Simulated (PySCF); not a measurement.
Two-component Hartree-Fock for Np⁷⁶⁺ (neptunium, charge +76)

Start: [Ne] 3s2 3p5; 3p1/2 filled at m_j = -1/2, +1/2; 3p3/2 filled at m_j = -1/2, +1/2, +3/2. Calculated with PySCF 2.14 in an even-tempered Gaussian basis (17 s from 30 bohr⁻², ratio 2.4; 15 p from 39 bohr⁻², ratio 2.4; 4 d from 130 bohr⁻², ratio 2.6; 4 f from 200 bohr⁻², ratio 2.6): generalised Hartree-Fock with the X2C-1e Hamiltonian and a Gaussian nucleus; one run each with spin-orbit coupling (SO) switched off, then screened by Boettger's factors.

| spinor shell | electrons | ε, spin-free (eV) | ε, screened SO (eV) | weight of nominal j (screened SO) | rms radius, screened SO (bohr) |
| --- | --- | --- | --- | --- | --- |
| 1s1/2 | 2 | -126265.9 | -126178.2 | 1.000 | 0.0150 |
| 2s1/2 | 2 | -29199.3 | -29170.3 | 1.000 | 0.0603 |
| 2p1/2 | 2 | -25377.1 | -28414.7 | 1.000 | 0.0504 |
| 3s1/2 | 2 | -11542.4 | -11533.0 | 1.000 | 0.147 |
| 3p1/2 | 2 | -10436.8 | -11237.1 | 1.000 | 0.138 |
| 3p3/2 | 3 | -10436.8 | -10142.7 | 1.000 | 0.154 |

**Question.** Where does 2p3/2 lie, and what is the 2p spin-orbit splitting (screened SO)?

**Answer.** At -24298.9 eV, 4115.8 eV above 2p1/2.

```json
{"quantity": "E (hartree)", "spin-free": "-21443.88480", "screened SO": "-21541.65433"}
{"quantity": "M_J", "spin-free": "3/2", "screened SO": "3/2"}
{"quantity": "⟨J²⟩", "spin-free": "3.750", "screened SO": "3.750"}
{"quantity": "⟨L²⟩", "spin-free": "2.000", "screened SO": "2.134"}
{"quantity": "⟨S²⟩", "spin-free": "0.750", "screened SO": "0.885"}
```

Each row is a mean over spinors that exchange with the open shell spreads.

Breit and QED terms are absent; they matter most for the inner s and p1/2 levels.

Densities and radii are taken from the X2C orbitals without a picture-change correction, which distorts them close to the nucleus.

Without spin-orbit coupling the j labels of p, d and f shells carry no meaning; the spin-free column gives the mean over the occupied spinors of each nl shell.
